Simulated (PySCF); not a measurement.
# Static response to an electric field

Compound: Cu(CO)(vinyl), C3H3CuO (singlet state).
Structure used (PBE0-D3(BJ)/def2-SVP), in Å, numbered top down from 1:
```
atom  x, y, z in Å
Cu1   -0.096   -0.424    1.022
C2    -0.130   -0.416    2.861
O3    -0.150   -0.404    3.990
C4    -0.057   -0.418   -0.883
C5     0.200    0.657   -1.649
H6    -0.254   -1.343   -1.450
H7     0.415    1.648   -1.228
H8     0.212    0.615   -2.748
```

Level: wB97X-D/def2-SVPD (PySCF), static field, nuclei fixed, core orbitals frozen in the response. The polarisability tensor in these axes (au):

```
x   46.53  2.50 -3.14
y    2.50 56.13 -9.86
z   -3.14 -9.86 92.71
```

Task: What are the eigenvalues, a third of the trace, and Δα (Δα² = ½Σ(αi − αj)² over the three pairs)?

Result: Principal values 45.91, 53.99 and 95.47 au; mean 65.12 au = 9.65 Å³ = 10.74 × 10⁻⁴⁰ C²·m²/J; Δα = 46.06 au (71 % of the mean).

Task: What is the dipole moment, and where does it point?

Result: (-0.12, -0.25, 3.48) D, 3.49 D in size, pointing from the negative to the positive side. Measured along this direction, the outermost atoms are H8 at the negative end and O3 at the positive end.

Task: Directions of the eigenvectors, and the extent of the frame along each?

Result: Largest value along (-0.07, -0.25, 0.97), where the nuclei span 6.79 Å; middle along (0.21, 0.94, 0.26), 3.02 Å; least along (0.98, -0.22, 0.02), 0.00 Å. The response follows the extents in order.

Task: Find the Langevin capture rate constant for NH4+ (18.034 u) meeting this molecule (117.948 u), k = 2.342 × 10⁻⁹ cm³/s × √(α in Å³ / reduced mass in u).

Result: The reduced mass is 15.64 u, so k = 1.84 × 10⁻⁹ cm³/s. The formula leaves out the permanent dipole, which adds to the capture rate.

Task: What are the principal values of the traceless quadrupole moment, Θ = ½Σq(3rr − r²1), about the centre of nuclear charge?

Result: -2.42, -0.83, 3.25 D·Å. The values depend on the origin, since the dipole doesn't vanish. The electronic extent ⟨r²⟩ about the same centre is 774 bohr², a root-mean-square distance of 1.93 Å for the 58 electrons.

Task: In TDDFT the mean static polarisability is Σ f/ω² over all singlet excitations (ω in hartree). How much of it do the 15 lowest give? Their energies (eV) and oscillator strengths: 3.48, 0.0191; 3.50, 0.0182; 4.12, 0.0002; 4.38, 0.0820; 4.72, 0.0000; 4.72, 0.0003; 4.84, 0.0004; 4.89, 0.0034; 4.91, 0.0025; 5.16, 0.0002; 5.19, 0.0441; 5.28, 0.0441; 5.40, 0.0006; 5.96, 0.0223; 6.04, 0.0088.

Result: They add up to 8.69 au, 13.3 % of the 65.12 au; the largest single term is 3.16 au, from the state at 4.38 eV. Terms in order: 1.17, 1.10, 0.01, 3.16, 0.00, 0.01, 0.01, 0.10, 0.08, 0.01, 1.21, 1.17, 0.01, 0.47, 0.18 au. Higher excitations give the rest. The strengths listed sum to 0.246.

Task: What would n − 1 = 2πNα be for an ideal gas of these molecules at 400 K and 1 atm, electronic part alone?

Result: N = p/kT = 1.8347 × 10¹⁹ cm⁻³, so n − 1 = 2π × N × 9.65 × 10⁻²⁴ cm³ = 1112 × 10⁻⁶ at long wavelengths.

Isolated species at its PBE0-D3(BJ)/def2-SVP geometry, gas phase.

Timing: the TDDFT wB97X-D/def2-SVPD run behind this (8 atoms in its input) took 27 s on one thread of Arm Neoverse V1, with a peak memory of 0.66 GiB. The host was shared with other jobs.
